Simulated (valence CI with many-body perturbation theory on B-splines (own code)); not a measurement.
Ho XXXVI: what the settings do

Computed by relativistic CI+MBPT: four valence electrons over a frozen Dirac-Fock core [Ar] 3d10, radial functions for each j: 6 s, 6 p, 5 d, 3 f, 1 g, with the one-electron correlation potential Σ1, the two-electron term Σ2, the three-electron term Σ3, Breit, model QED; selected CI, second order for the rest, scaled by the run's own slope (own B-spline code, finite nucleus).

The last digits are not significant, and no measured levels were compared; by estimate large intervals hold to a few tenths of a per cent, small ones and those within an open d or f shell to about a per cent.

The reference run has the lowest level (4s^2 4p1/2^2) J=0 and an ionisation energy of 1547.28 eV. Its largest variational space holds 9993 state functions.

Levels are named by their leading jj configuration (3d3/2^4 stands for four electrons in 3d with j = 3/2), which in mixed levels can hold well under half, so a name can repeat and another be missing. Letters in brackets count levels of one name in rising energy.

Changed runs:
A. scale of Σ1 1 → 0
B. highest l with Σ1, explicit Σ2 and valence Breit (higher l get mean screening factors) 3 → 2
C. selection threshold (hartree) 2e-08 → 1e-05
D. correlating orbitals by l 3 3 3 2 1 → 0 0 0 0 0 (bad on purpose)

Excitation energies of the reference run in cm⁻¹, and shifts in cm⁻¹:

| Level | Reference | A | B | C | D |
| --- | --- | --- | --- | --- | --- |
| (4s^2 4p1/2 4p3/2) J=1 | 420737 | -1577 | -35 | -2.6 | -368 |
| (4s^2 4p1/2 4p3/2) J=2 | 450462 | -1589 | -16 | -4.5 | +102 |
| (4s^2 4p3/2^2) J=2 | 893553 | -3171 | -31 | -4.0 | -77 |
| (4s^2 4p3/2^2) J=0 | 958782 | -3184 | +32 | +0.2 | +649 |
| (4s 4p1/2^2 4p3/2) J=2 | 1055690 | -957 | -40 | -2.5 | -549 |
| (4s 4p1/2^2 4p3/2) J=1 | 1157650 | -967 | -5.4 | -2.2 | +213 |
| (4s 4p1/2 4p3/2^2) J=2 [a] | 1439880 | -2268 | -57 | -2.2 | -995 |
| (4s^2 4p1/2 4d3/2) J=2 | 1455160 | -343 | +169 | -3.2 | +6.1 |
| (4s 4p1/2 4p3/2^2) J=3 | 1498640 | -2284 | -37 | -1.9 | -446 |
| (4s^2 4p1/2 4d3/2) J=1 | 1563660 | -1099 | +130 | -4.6 | +609 |
| (4s 4p1/2 4p3/2^2) J=0 | 1565200 | -2489 | -7.1 | +0.6 | +182 |
| (4s 4p1/2 4p3/2^2) J=1 [a] | 1618520 | -2178 | +31 | -2.8 | +632 |
| Ionisation energy (eV) | 1547.28 | -1.72 | -0.0084 | 0 | -0.17 |

Timing: 5 timed runs behind this needed 11 to 19 s of wall time each (median 17 s), on one thread of Intel Xeon 6975P-C (Granite Rapids). The hosts were shared with other jobs.
